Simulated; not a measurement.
Reaction (redistribution): `[CH3][Sn]([CH3])([CH3])[Cl]` + `O[SiH](Cl)Br` → `[CH3][Sn]([CH3])([Cl])[Cl]` + `C[SiH](O)Br`

Isolated molecules relaxed with PBE0-D4/def2-TZVP; ΔE leaves out vibrations. CCSD(T)/CBS is the MP2 limit (def2-TZVPP, def2-QZVPP) plus CCSD(T) − MP2 in def2-TZVPP, frozen cores. Functionals use def2-TZVPP. Elements past krypton have def2 core potentials. For Br, Sn outer-core shells are correlated without core-valence functions, which leaves a few kJ/mol of doubt a bond. Scalar relativity is left out up to krypton. Each species was taken in one conformer, which may not be the lowest.

`[CH3][Sn]([CH3])([CH3])[Cl]`:

```xyz
14

C    -0.334   -1.985   -0.480
Sn   -0.268    0.129   -0.206
C    -0.752    0.749    1.776
C     1.504    1.035   -0.976
Cl   -2.014    0.971   -1.550
H    -0.186   -2.222   -1.533
H     0.447   -2.468    0.110
H    -1.306   -2.364   -0.164
H    -0.804    1.837    1.816
H     0.008    0.401    2.478
H    -1.719    0.336    2.062
H     2.374    0.707   -0.405
H     1.419    2.119   -0.907
H     1.633    0.753   -2.020
```

`O[SiH](Cl)Br`:

Cartesian coordinates in Å:
```
O 0.005 0.646 1.189
Si -0.010 -0.367 -0.078
Cl 1.761 -0.315 -1.092
Br -1.614 0.164 -1.501
H 0.095 1.589 1.034
H -0.238 -1.718 0.448
```

`[CH3][Sn]([CH3])([Cl])[Cl]`:

Cartesian coordinates in Å:
```
C 0.890 -0.783 1.491
Sn -0.510 0.184 0.226
C -0.116 0.504 -1.833
Cl -2.505 -1.020 0.363
Cl -0.959 2.271 1.170
H 1.819 -0.215 1.509
H 0.468 -0.830 2.494
H 1.077 -1.792 1.123
H -0.972 1.016 -2.269
H 0.777 1.120 -1.943
H 0.030 -0.455 -2.330
```

`C[SiH](O)Br`:

Z-matrix (Å, degrees):
```
C
Si 1 1.852
H 1 1.092 2 110.4
H 1 1.093 2 110.0 3 119.8
H 1 1.092 2 111.1 3 -119.9
O 2 1.637 1 113.4 3 -177.9
Br 2 2.235 1 107.6 3 60.6
H 2 1.477 1 112.8 3 -57.9
H 6 0.958 2 118.4 1 -69.2
```

| level | ΔE (eV) |
| --- | --- |
| r2SCAN0-D4 | -0.25 |
| ωB97M-V | -0.22 |
| r2SCANh | -0.25 |
| CAM-B3LYP | -0.26 |

(1) What does CCSD(T)/CBS give? (An estimate is asked.)

Largest T1 diagnostic among the species: 0.010.

Results:

(1) The calculation gave: -0.19 eV. The listed levels differ from it by -0.06, -0.03, -0.06, -0.07 eV.

At CCSD(T), def2-SVP lies −0.07 eV from the extrapolated value and def2-TZVPP +0.02 eV. Leaving LDA and LC-ωPBE aside and taking each functional with its dispersion term where it has one, the values, not all of them listed here, spread over 0.09 eV, from B97M-V to PBE-QIDH. In def2-TZVPP, CCSD(T) changes the Hartree–Fock value by +0.16 eV (the triples alone add +0.01 eV) and MP2 changes it by +0.19 eV.

CCSD(T)/CBS has its own doubt, a few kJ/mol and more with outer-core shells, so smaller differences from it don't rank the levels.

Wall times of runs on species here (6 to 14 atoms): PBE0-D4/def2-TZVPP single point (4 runs), 1.1 to 14 s each on 2 to 4 threads, plus one NVIDIA H100 GPU for 2 of the runs; B97M-V/def2-TZVPP single point (4 runs), 2.5 to 16 s each on 2 to 4 threads, plus one NVIDIA H100 GPU for 2 of the runs; LC-wPBE/def2-TZVPP single point (2 runs), 9.5 to 13 s each on one NVIDIA H100 GPU, with 2 threads; PBE0-D4/def2-TZVP vibrational analysis (4 runs), 45 s to 2.7 min each on 2 to 4 threads, plus one NVIDIA H100 GPU for 2 of the runs. They ran on AMD EPYC 7R13 or AMD EPYC 9R45 (where recorded). Some hosts and some GPUs were shared with other jobs. The program was a development build.
